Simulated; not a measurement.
Coupled-cluster diagnostics for (MeBe-mu-Cl)2 (C2H6Be2Cl2).

Geometry of the singlet (PBE-D4/def2-SVP):

```
atom    x (Å)    y (Å)    z (Å)
 Be1   0.5628   0.0201  -1.2238
 Be2  -0.6153  -0.1262   1.1920
  C3   1.3206   0.1756  -2.7202
  C4  -1.3112  -0.1620   2.7256
 Cl5  -1.2035   0.8168  -0.5355
 Cl6   1.1319  -0.9538   0.4924
  H7   1.8744   1.1408  -2.7845
  H8   2.0642  -0.6246  -2.9240
  H9   0.5999   0.1827  -3.5672
 H10  -2.4156  -0.0376   2.7078
 H11  -1.0912  -1.0997   3.2807
 H12  -0.9170   0.6680   3.3566
```

Correlated methods freeze 12 core orbitals. Another isomer (singlet) lies 0.06 eV lower at PBE0-D4/def2-TZVP; other spin states weren't run for this one.

Question: Estimate the CCSD(T) correlation energy, the shares of MP2 and (T), T1 and the reference's ⟨S²⟩ for: charge 0, singlet, own geometry in def2-SVP; and the rough time on 4 threads of Arm Neoverse V1 on a shared host.

Answer: 
```json
{"state": "charge 0, singlet, own geometry", "basis": "def2-SVP", "correlation (eV)": "-19.234", "MP2 share (%)": "88.9", "(T) share (%)": "2.2", "T1": "0.007", "⟨S²⟩ (pure)": "0.00 (0.00)", "wall time": "10 s"}
```
Customary marks for T1 are 0.02 (closed shells), 0.045 (open shells) and about 0.05 (3d metals). T1 stays under 0.02 throughout.
